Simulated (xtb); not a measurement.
xtb input:

```bash
xtb mol.xyz --gfn 2 --sp --chrg 0 --uhf 3
```
mol.xyz:
```
1

As     0.00000000     0.00000000     0.00000000
```

Task: Predict the final energy.

Result: -2.23580 Eh (GFN2-xTB).
